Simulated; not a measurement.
Reactions of `N[SiH2]CO`.

Calculated with an electronic-structure code (gas phase, PBE0-D4/def2-TZVP geometries, no zero-point term in ΔE). CCSD(T)/CBS is the MP2 limit (def2-TZVPP, def2-QZVPP) plus CCSD(T) − MP2 in def2-TZVPP, frozen cores. This one scheme is used for every species. def2 core potentials past Kr. For Sb, Te outer-core shells are correlated without core-valence functions, which leaves a few kJ/mol of doubt a bond. One conformer a species, not always the lowest.

| reaction | CCSD(T)/CBS(def2) (eV) |
| --- | --- |
| `N[SiH2]CO` + `N[SiH](N)O` → `N[SiH2]N[SiH](N)O` + CH₃OH | -0.96 |
| `N[SiH2]CO` + stibine → `N[SiH2][SbH2]` + CH₃OH | -0.44 |
| `N[SiH2]CO` + `N[SiH](N)F` → `N[SiH2]N[SiH](N)F` + CH₃OH | -0.87 |
| `N[SiH2]CO` + `N=C(O)[SiH3]` → `N=C([SiH3])[SiH2]N` + `OCO` | ? |
| `N[SiH2]CO` + `N[SiH3]` → `N[SiH2][SiH2]CO` + NH₃ | ? |
| `N[SiH2]CO` + H₂Te → `OC[SiH2][TeH]` + NH₃ | -0.12 |
| `N[SiH2]CO` + H₂S → `N[SiH2]S` + CH₃OH | -0.78 |
| `N[SiH2]CO` + `FC[TeH]` → `N[SiH2]C(F)[TeH]` + CH₃OH | -0.14 |
| `N[SiH2]CO` + `O[SiH2]O` → `OCO[SiH2]O` + `N[SiH3]` | ? |
| `N[SiH2]CO` + `NCN` → `NCNCO` + `N[SiH3]` | 0.18 |

Task: Fill in the missing values. (Best estimate.)

Result: Computed: `N[SiH2]CO` + `N=C(O)[SiH3]` → `N=C([SiH3])[SiH2]N` + `OCO`: +0.36 eV; `N[SiH2]CO` + `N[SiH3]` → `N[SiH2][SiH2]CO` + NH₃: +0.61 eV; `N[SiH2]CO` + `O[SiH2]O` → `OCO[SiH2]O` + `N[SiH3]`: +0.38 eV.

Largest T1 diagnostic: 0.014, for `N=C(O)[SiH3]`.

Wall-clock times of runs on species here (3 to 15 atoms): PBE0-D4/def2-TZVPP single point (24 runs), 0.25 to 7 s each on 2 to 4 threads, plus one NVIDIA H100 GPU for 2 of the runs; PBE0-D4/def2-TZVP vibrational analysis (15 runs), 1.5 s to 3.1 min each on 2 to 4 threads. They ran on various AMD EPYC, Arm Neoverse and Intel Xeon processors (where recorded). Some hosts and some GPUs were shared, and the program was a development build.
